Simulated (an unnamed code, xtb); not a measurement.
One start, two levels: ClH5O2Si2 (intended: SMILES O[Si](O)([SiH3])Cl), every atom displaced at random, sigma 0.20 A.

```xyz
10

O      1.2099    -0.0777     1.8682
Si     0.6016    -0.7417     0.2900
O     -1.4954    -1.1950     0.8302
Si    -0.0465     0.7886    -0.9462
Cl     1.4389    -2.0786    -0.4628
H      0.2537     0.6204     2.5663
H     -1.7872    -1.8393    -0.1828
H     -0.8544     0.8281    -2.1133
H      1.3092     1.6640    -1.2369
H     -0.6299     2.0315    -0.6129
```
Charge 0, spin multiplicity 1.

With GFN2-xTB in xtb 6.7.1 the first stationary point (minimum) lies 165.5 kcal/mol below the start; the intended bonds are there; point group C1.

**Question.** What does PBE0/def2-TZVP, restricted (unnamed code) give from the same start?

**Answer.** The same connectivity: the first stationary point (minimum) lies 194.8 kcal/mol below the start; the intended bonds are there; point group C1.
Bonds (Å): O1–Si2 1.627, O1–H6 0.960, Si2–O3 1.638, Si2–Si4 2.333, Si2–Cl5 2.074, O3–H7 0.959, Si4–H8 1.487, Si4–H9 1.485, Si4–H10 1.486; angles (°): Si2–O1–H6 118.3, O1–Si2–O3 108.5, O1–Si2–Si4 107.5, O1–Si2–Cl5 111.0, O3–Si2–Si4 114.7, O3–Si2–Cl5 106.5, Si4–Si2–Cl5 108.6, Si2–O3–H7 117.5, Si2–Si4–H8 108.6, Si2–Si4–H9 110.0, Si2–Si4–H10 110.3, H8–Si4–H9 109.2, H8–Si4–H10 109.1, H9–Si4–H10 109.6. PBE0: Another start of this set ends 22.8 kcal/mol lower at this level (O[Si@@H](Cl)O[SiH3]; C1). Bonds are judged by distance (1.2 times the sum of covalent radii, 1.32 for bridging hydrogen, 1.5 where pieces are held stiffly; atoms across a flat four-ring of two O, N, S or halogen bridges, and doubly bridged s-block atoms, are not joined).
